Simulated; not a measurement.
Species: Fm14+. Configuration: [Hg] 5f5 6p1 (the NIST ground configuration).

Method: scalar-relativistic Kohn-Sham, LDA (Slater exchange, VWN5 correlation), spin-polarised, spherical densities, finite nucleus; open shells are filled with parallel spins first (spin-orbit coupling, left out, can overturn this in heavy ions); Fermi nuclear charge, rms radius 5.89 fm (estimated from 0.836 A^(1/3) + 0.57 fm); computed with a radial shooting solver on a logarithmic mesh with Libxc functionals.

Energy parts (eV):
| part | energy |
|---|---|
| total | -942031.04 |
| kinetic | 1150915.78 |
| electron-nucleus | -2401810.85 |
| Hartree | 323103.77 |
| exchange-correlation | -14239.74 |

Orbitals (lengths in bohr, moments of r in powers of bohr; r(max) is where P^2 peaks):
orbital	occ.	eigenvalue (eV)	<r^4>	r(max)
1s up	1	-142727.4	1.242e-07	0.006926
1s down	1	-142727.4	1.242e-07	0.006926
2s up	1	-27800.32	0.00001627	0.04228
2s down	1	-27800.20	0.00001627	0.04228
2p up	3	-22412.34	0.00001626	0.03709
2p down	3	-22412.21	0.00001626	0.03709
3s up	1	-7402.420	0.0005720	0.1204
3s down	1	-7401.311	0.0005720	0.1204
3p up	3	-5934.797	0.0007313	0.1254
3p down	3	-5933.631	0.0007312	0.1253
3d up	5	-4818.986	0.0005718	0.1029
3d down	5	-4818.022	0.0005717	0.1029
4s up	1	-2168.872	0.01107	0.2669
4s down	1	-2168.027	0.01106	0.2670
4p up	3	-1690.529	0.01609	0.2895
4p down	3	-1689.723	0.01607	0.2895
4d up	5	-1265.639	0.01970	0.2918
4d down	5	-1264.749	0.01965	0.2918
4f up	7	-836.3092	0.01981	0.2490
4f down	7	-835.1182	0.01973	0.2490
5s up	1	-700.6065	0.1735	0.5414
5s down	1	-697.2231	0.1723	0.5407
5p up	3	-544.4165	0.2844	0.6050
5p down	3	-540.3762	0.2822	0.6040
5d up	5	-394.8897	0.4843	0.6692
5d down	5	-390.3695	0.4808	0.6677
5f up	5	-251.2778	1.091	0.7659
5f down	0	-246.4181	1.096	0.7634
6s up	1	-291.3959	2.351	1.063
6s down	1	-286.6230	2.381	1.063
6p up	1	-240.3774	3.929	1.211
6p down	0	-236.0789	4.025	1.214

The highest occupied level is 6p up at -240.38 eV. The configuration is held as typed, so some empty levels lie below it. The spin density at the nucleus is -82.93 e/bohr^3 (1s -4.56, 2s -6.33, 3s -30.20, 4s 21.01, 5s -100.00, 6s 37.14). Spin moment in Bohr magnetons: 6. The density falls to 0.001 e/bohr^3 at r = 2.28 bohr. Summed over all electrons, <r^2> = 21.57 bohr^2, which gives a Langevin (diamagnetic) susceptibility term of -17.1 x 10^-6 cm^3/mol. For comparison, the ionisation energy in NIST's Atomic Spectra Database is 276 eV (theoretical). In exact Kohn-Sham theory the highest level is minus the ionisation energy, but local and semilocal functionals leave it too shallow, through self-interaction and a potential that decays too fast; potentials with the right tail come closer. The electron density at the nucleus is 1.362e+07 e/bohr^3 (large components only).

Run time: the calculation behind this took 0.3 s on one thread (processor not recorded).
